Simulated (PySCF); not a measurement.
## ²⁹Si chemical shifts

Computed data (PySCF 2.14): GIAO PBE0/pcSseg-1 shieldings, GFN2-xTB structure. No relativistic terms, averaged over atoms made equivalent by symmetry, fast rotation or ring inversion, gas phase, one conformer.

Shieldings were converted by a linear fit to measured shifts: ²⁹Si: δ = 279.94 − 0.822σ (rms 8.9 ppm, 72 shifts, 25.8 ppm with the 6 outliers that the fit left out vs TMS, solution or neat liquid). A few per cent of atoms miss by over 2 rms, more outside the fitted compound classes.

Q: Give the ²⁹Si shifts of `[SiH3]N([SiH3])[Si@H]([SiH3])Cl`, `C=C[C@H](C)NC(=O)[SiH3]`, `C[C@@H]([SiH2]P)[SiH2]C=O`, `C=CO[Si@@H]1CCCN1`, `CO[C@@H](CC#N)[Si@@H](N)O[SiH3]`, `[SiH3]N[C@H]1C=COCC1`, `C[SiH2]C(=O)C1CNC1`.

A: 
```tsv
compound	environment	δ (ppm)
[SiH3:1][N:2]([SiH3:3])[Si@H:4]([SiH3:5])[Cl:6]	Si4: silicon bonded to Cl, N, Si, H	-3.4
[SiH3:1][N:2]([SiH3:3])[Si@H:4]([SiH3:5])[Cl:6]	Si1/3: silicon bonded to N, 3 H (×2)	-49.8
[SiH3:1][N:2]([SiH3:3])[Si@H:4]([SiH3:5])[Cl:6]	Si5: silicon bonded to Si, 3 H	-103.9
C=C[C@H](C)NC(=O)[SiH3]	silicon bonded to C, 3 H	-80.1
[CH3:1][C@@H:2]([SiH2:3][PH2:4])[SiH2:5][CH:6]=[O:7]	Si3: silicon bonded to C, P, 2 H	-38.6
[CH3:1][C@@H:2]([SiH2:3][PH2:4])[SiH2:5][CH:6]=[O:7]	Si5: silicon bonded to 2 C, 2 H	-48.4
C=CO[Si@@H]1CCCN1	silicon bonded to C, N, O, H, in a 5-membered ring	-15.8
[CH3:1][O:2][C@@H:3]([CH2:4][C:5]#[N:6])[Si@@H:7]([NH2:8])[O:9][SiH3:10]	Si7: silicon bonded to C, N, O, H	-33.2
[CH3:1][O:2][C@@H:3]([CH2:4][C:5]#[N:6])[Si@@H:7]([NH2:8])[O:9][SiH3:10]	Si10: silicon bonded to O, 3 H	-43.2
[SiH3]N[C@H]1C=COCC1	silicon bonded to N, 3 H	-55.4
C[SiH2]C(=O)C1CNC1	silicon bonded to 2 C, 2 H	-59.0
```

Q: Order these by ²⁹Si shift, lowest first.
A. C=CCN[SiH2]C(C)=O
B. N#CCCCC[SiH2]O
C. CN[Si@H](F)c1ccccn1
D. CNC(=O)C/C=C\[SiH3]

A: D (-80.8 ppm, silicon bonded to C, 3 H), A (-58.7 ppm, silicon bonded to C, N, 2 H), C (-29.9 ppm, silicon bonded to C, F, N, H), B (-19.5 ppm, silicon bonded to C, O, 2 H).

Run times: 11 timed runs behind this (PBE0/pcSseg-1 NMR shielding; inputs of 16 to 22 atoms) took 34 s to 2.1 min of wall time each (median 62 s), on one thread of various Arm Neoverse processors. The hosts were shared with other jobs, which can slow a run.
